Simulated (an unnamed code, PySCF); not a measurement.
Si(Cl)(F)2(NCO) (CClF2NOSi), SMILES O=C=N[Si](F)(F)Cl. Atoms are numbered in the order given.

```xyz
7

O      3.4486     0.3570     0.1418
C      2.3116     0.1064     0.1033
N      1.1401    -0.1634     0.0643
Si    -0.5283    -0.3672    -0.0017
F     -1.0279    -1.1250     1.3172
F     -0.9063    -1.2880    -1.2557
Cl    -1.4938     1.4119    -0.1600
```
Charge 0, spin multiplicity 1.

Geometry: B3LYP-D3(BJ)/def2-SVP. The structure was generated by enumeration, and PubChem lists no compound with its InChIKey, so it may never have been made. The values are those of a single conformer.

Two levels are set side by side: PBE-D3(BJ)/def2-SVP (unnamed code) and B3LYP-D3(BJ)/def2-SVP (unnamed code). Each level has its own optimised geometry; the coordinates shown are those of the second. Frequencies come from the Hessian of PySCF at each geometry. Differences are taken from unrounded values.

```
quantity                            B3LYP-D3(BJ)  PBE-D3(BJ)  PBE-D3(BJ) minus B3LYP-D3(BJ)
----------------------------------  ------------  ----------  -----------------------------
mean bond length (Å)                       1.547       1.557                          0.010
bond O1–C2 (Å)                             1.165       1.176                          0.011
bond C2–N3 (Å)                             1.203       1.212                          0.010
bond N3–Si4 (Å)                            1.682       1.691                          0.009
bond Si4–F5 (Å)                            1.601       1.613                          0.012
bond Si4–F6 (Å)                            1.601       1.613                          0.012
bond Si4–Cl7 (Å)                           2.030       2.036                          0.006
highest harmonic wavenumber (cm⁻¹)          2467        2421                            -45
mean harmonic wavenumber (cm⁻¹)              659         638                            -21
zero-point energy (kcal/mol)               14.13       13.69                          -0.45
```

GGA bonds tend to be longer and softer than those of functionals with exact exchange. Differences between two approximate levels are no errors against the true value.
